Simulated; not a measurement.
Fm54+, 46 electrons, occupied as [Kr] 4d10 (the NIST ground configuration). Calculated with a radial shooting solver on a logarithmic mesh with Libxc functionals: scalar-relativistic Kohn-Sham, HCTH/407, spin-unpolarised, spherical densities, finite nucleus; Fermi nuclear charge, rms radius 5.89 fm (estimated from 0.836 A^(1/3) + 0.57 fm). Some entries of the table are withheld. Estimate them.

orbital  occ.  eigenvalue (eV)  r(max) (bohr)  <1/r> (bohr^-1)
1s          2              (1)       0.006923            143.7
2s          2        -30331.02        0.04227            33.94
2p          6        -24937.01        0.03708            26.91
3s          2              (2)         0.1200              (3)
3p          6        -8396.334         0.1247            10.56
3d         10        -7293.961         0.1023            9.683
4s          2        -4373.347         0.2581            5.850
4p          6        -3847.514         0.2760            5.122
4d         10        -3412.495         0.2727            4.723

Answer. 
(1) 1s eigenvalue (eV): -145293.5
(2) 3s eigenvalue (eV): -9875.540
(3) 3s <1/r> (bohr^-1): 12.49

Cost: the calculation behind this needed 0.1 s of wall time on one thread (processor not recorded).
